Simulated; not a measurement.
Values are calculated unless marked as measured or tabulated.
Problem. Isoelectronic series with 69 electrons, each ion in its NIST ground configuration. Code: a radial shooting solver on a logarithmic mesh with Libxc functionals. Model: scalar-relativistic Kohn-Sham, BLYP, spin-polarised, spherical densities, point nucleus; open shells are filled with parallel spins first (spin-orbit coupling, left out, can overturn this in heavy ions). Total energies (hartree) and orbital eigenvalues (Ry) (* marks an orbital that is empty in some or all of the ions):

ion    configuration  E (hartree)    4f down      4f up   6s down*     6s up*
Tm     [Xe] 4f13 6s2  -13568.3529   -0.18274   -0.23853   -0.27591   -0.27760
Ir8+   [Xe] 4f14 5d1  -17812.9800  -13.39650  -13.40980   -6.74744   -6.79242
Np24+  [Xe] 4f14 5d1  -28551.6076  -70.57302  -70.59875  -34.77768  -34.86850
Md32+  [Xe] 4f14 5d1  -35208.3269  -111.7895  -111.8210  -55.92179  -56.03655
Mt40+  [Xe] 4f14 5d1  -42907.4143  -161.1047  -161.1417  -82.32406  -82.46553

Estimate the row of At16+ ([Xe] 4f14 5d1).

Solution. E (hartree) -22785.7705; 4f down -37.63642; 4f up -37.65622; 6s down* -18.44292; 6s up* -18.51102.

Cost: 6 timed runs behind this took 0.33 to 0.81 s of wall time each (median 0.33 s), on one thread (processor not recorded).
